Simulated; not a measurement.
Species: Zn3+. Configuration: [Ar] 3d9. Calculated with a radial shooting solver on a logarithmic mesh with Libxc functionals: Dirac Kohn-Sham, PBE, spin-unpolarised, spherical densities, point nucleus; open shells are shared between the two j in proportion to 2j + 1.

Unscreened Slater integrals over Kohn-Sham orbitals (cm^-1). Large and small components are both included. Empty in this configuration: 4s1/2.

integral          value
F0(3d5/2,3d5/2)  247280
F2(3d5/2,3d5/2)  114550
F4(3d5/2,3d5/2)   71288
F0(3d5/2,3d3/2)  248010
F2(3d5/2,3d3/2)  114880
G2(3d5/2,3d3/2)  114750
G4(3d5/2,3d3/2)   71412
F0(3d5/2,3p3/2)  261560
F2(3d5/2,3p3/2)  123590
G1(3d5/2,3p3/2)  152230
G3(3d5/2,3p3/2)   92622
F0(3d5/2,3p1/2)  263360
G3(3d5/2,3p1/2)   93253
F0(3d5/2,4s1/2)  123180
G2(3d5/2,4s1/2)   14209
F0(3d3/2,3d3/2)  248750
F2(3d3/2,3d3/2)  115220
F0(3d3/2,3p3/2)  262370
F2(3d3/2,3p3/2)  123960
G1(3d3/2,3p3/2)  152550
G3(3d3/2,3p3/2)   92833
F0(3d3/2,3p1/2)  264190
G1(3d3/2,3p1/2)  153960
F0(3d3/2,4s1/2)  123280
G2(3d3/2,4s1/2)   14046
F0(3p3/2,3p3/2)  279540
F2(3p3/2,3p3/2)  139600
F0(3p3/2,3p1/2)  281570
G2(3p3/2,3p1/2)  140430
F0(3p3/2,4s1/2)  125240
G1(3p3/2,4s1/2)  8657.3
F0(3p1/2,3p1/2)  283650
F0(3p1/2,4s1/2)  125430
G1(3p1/2,4s1/2)  8550.3
F0(4s1/2,4s1/2)   98299

Cost: the run behind this took 0.1 s of wall time on one thread (processor not recorded).
